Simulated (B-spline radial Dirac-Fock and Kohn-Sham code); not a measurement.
Subshell photoionisation cross sections of Es³⁺ against photon energy

System: Es³⁺ in the configuration [Rn] 5f10.

Model: independent-particle photoionisation in a Dirac-Hartree-Slater potential with a Latter tail, all multipoles, thresholds from Dirac-Fock ΔSCF. Program: a radial atomic solver. Values are in kb; a dash marks an energy below the computed threshold. Values for outer subshells far above threshold carry numerical ripple of a few per cent.

```csv
hν (eV),1s,3d5/2,4f5/2,4f7/2,5d3/2
300,–,–,–,–,123
400,–,–,–,–,88.6
477,–,–,–,–,90.5
1160,–,–,782,1010,57.9
1470,–,–,449,575,42.8
2000,–,–,196,248,26.6
5190,–,141,9.22,11.3,3.93
9560,–,23.2,0.954,1.14,0.837
53000,–,0.0594,0.000674,0.000731,0.00368
59318.2,–,0.0389,0.000407,0.000438,0.00247
100000,–,0.00537,3.99e-05,4.11e-05,0.000383
167000,0.678,0.000781,4.27e-06,4.24e-06,6.14e-05
200000,0.435,0.000402,1.99e-06,1.95e-06,3.25e-05
```

At 200000 eV the multipoles beyond E1 give 20.4 % of 1s, 73.5 % of 3d5/2, 87.0 % of 4f5/2, 85.2 % of 4f7/2, 71.3 % of 5d3/2.
